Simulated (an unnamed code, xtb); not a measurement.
One start relaxed at several levels (xtb for GFN2-xTB, else the unnamed code in def2-TZVP; the unnamed code runs restricted): GeH(CH3)3, start shape: square pyramidal with the centre at the apex.

```xyz
14

Ge     0.2372     0.9078     0.2630
H     -0.0304     1.4926    -1.0919
C     -1.6924     0.6728     0.1579
H     -1.9285    -0.0559    -0.6176
H     -2.0685     0.3167     1.1170
H     -2.1624     1.6259    -0.0847
C      0.0761    -0.9292     0.8872
H     -0.2647    -1.5630     0.0685
H      1.0463    -1.2806     1.2385
H     -0.6436    -0.9740     1.7046
C      1.6585     0.0649    -0.7664
H      2.6242     0.4425    -0.4304
H      1.6209    -1.0149    -0.6221
H      1.5270     0.2943    -1.8238
```
Charge 0, spin multiplicity 1.

Bonds are judged by distance (1.2 times the sum of covalent radii, 1.32 for bridging hydrogen, 1.5 where pieces are held stiffly; atoms across a flat four-ring of two O, N, S or halogen bridges, and doubly bridged s-block atoms, are not joined).

```json
[
 {"level": "GFN2-xTB", "first stationary point": "minimum of the loosely bound pieces", "lowering from it (kcal/mol)": "0.0", "final structure": "complex of C2H6Ge + CH4 (closest contact H···H 3.0 Å), C.[CH3][Ge][CH3]", "point group": "C1", "C–Ge bonds (Å)": "2.036 to 2.037", "C–H bonds (Å)": "1.083 to 1.090", "Ge–H bonds (Å)": "-", "lowest mode (cm⁻¹)": "21", "rough cost (core-s, shared machine)": "-"},
 {"level": "PBE-D3(BJ)", "first stationary point": "minimum", "lowering from it (kcal/mol)": "0.0", "final structure": "___", "point group": "___", "C–Ge bonds (Å)": "___", "C–H bonds (Å)": "___", "Ge–H bonds (Å)": "___", "lowest mode (cm⁻¹)": "___", "rough cost (core-s, shared machine)": "200"}
]
```

Question: Estimate the withheld PBE-D3(BJ) entries.

Answer: 
- PBE-D3(BJ), final structure: same bonds, tetrahedral
- PBE-D3(BJ), point group: C3v
- PBE-D3(BJ), C–Ge bonds (Å): 1.971 to 1.972
- PBE-D3(BJ), C–H bonds (Å): 1.098 to 1.099
- PBE-D3(BJ), Ge–H bonds (Å): 1.558
- PBE-D3(BJ), lowest mode (cm⁻¹): 120

GFN2-xTB: Another start of this set ends 1.62 kcal/mol lower at this level ([CH3][GeH]([CH3])[CH3]; C3v).
GFN2-xTB: Distances between the pieces and their soft modes are only loosely converged.
